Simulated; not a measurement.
Polarisabilities and homonuclear dispersion coefficients (atomic units). Level of theory: non-relativistic Kohn-Sham, LB94 model potential, spin-polarised, spherical densities, point nucleus; open shells are filled with parallel spins first (a radial shooting solver on a logarithmic mesh with Libxc functionals). Response by self-consistent Sternheimer equations with the Hartree and adiabatic LDA kernel. For heavy and open-shell atoms this level of theory can miss by tens of per cent. "Uncoupled" leaves out the induced potential. Quadrupole and octupole values are given only where no p, d or f shell is open. The Sternheimer factor gamma scales a distant field gradient at the nucleus by 1 - gamma.

species,configuration,alpha1 (bohr^3),"alpha1, uncoupled",alpha2 (bohr^5),alpha3 (bohr^7),C6,C8,Sternheimer gamma,recommended alpha1
Ni,[Ar] 3d8 4s2,36.78,65.76,-,-,261.6,-,-,49 +/- 3
Cu+,[Ar] 3d10,5.731,7.684,32.24,143.1,18.78,328.1,-9.78,-
Zn2+,[Ar] 3d10,2.484,3.154,7.230,24.43,6.599,73.08,-9.88,-
Ga3+,[Ar] 3d10,1.336,1.643,2.592,6.684,2.977,24.00,-8.77,-
Ge4+,[Ar] 3d10,0.8150,0.9828,1.174,2.389,1.559,9.841,-7.76,-
As5+,[Ar] 3d10,0.5405,0.6426,0.6142,1.015,0.9017,4.657,-6.92,-
Se6+,[Ar] 3d10,0.3798,0.4468,0.3540,0.4866,0.5594,2.435,-6.22,-
Br7+,[Ar] 3d10,0.2786,0.3250,0.2188,0.2551,0.3657,1.370,-5.63,-
Kr8+,[Ar] 3d10,0.2111,0.2446,0.1426,0.1432,0.2491,0.8149,-5.13,-

Recommended values: Schwerdtfeger and Nagle, table of static dipole polarisabilities (2023 update), measured or computed.

Run times: 9 timed runs behind this took 0.46 to 3 s of wall time each (median 0.52 s), on one thread (processor not recorded).
